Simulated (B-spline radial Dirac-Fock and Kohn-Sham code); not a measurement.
## Run log: Lr

ΔSCF core binding energies without Breit or QED terms, calculated with an atomic code on a B-spline grid.

Input (task.json):

```json
{"items": [{"Z": 103, "q": 0, "cfg": [[1, 0, 2], [2, 0, 2], [2, 1, 6], [3, 0, 2], [3, 1, 6], [3, 2, 10], [4, 0, 2], [4, 1, 6], [4, 2, 10], [4, 3, 14], [5, 0, 2], [5, 1, 6], [5, 2, 10], [5, 3, 14], [6, 0, 2], [6, 1, 6], [7, 0, 2], [7, 1, 1]], "A": 266, "rrms": 5.9465, "do": "settings", "holes": ["K", "L3", "M5"],
  "settings": [{"rel": "dirac", "method": "hf", "nuc": "fermi", "radius_factor": 0.5, "rmax": 45.0, "h": 0.12, "order": 8, "points": 10, "c_factor": 1.0, "maxit": 60, "damp": 0.5, "ndamp": 3, "tol": 0.0001}]}]}
```

Command: `python xray2_run.py task.json out`

Ground-state iterations:

```
iter   energy (Ha)        error
   1   -37737.24624916  2.49e+00
   2   -37739.90867301  1.73e-01
   3   -37741.80932830  4.76e-02
   4   -37741.86081712  2.20e-02
   5   -37741.86321142  4.65e-03
   6   -37741.86355270  1.37e-03
   7   -37741.86372678  5.43e-04
   8   -37741.86375633  3.45e-05
   9   -37741.86375666  9.26e-06
```

The ground state converged in 9 iterations, with total energy -37741.86376 Ha, virial ratio 1.75619 and highest orbital energy -3.52 eV. ΔSCF binding energies: K (1s) 154425.2 eV, L3 (2p3/2) 22448.7 eV, M5 (3d5/2) 4895.3 eV.
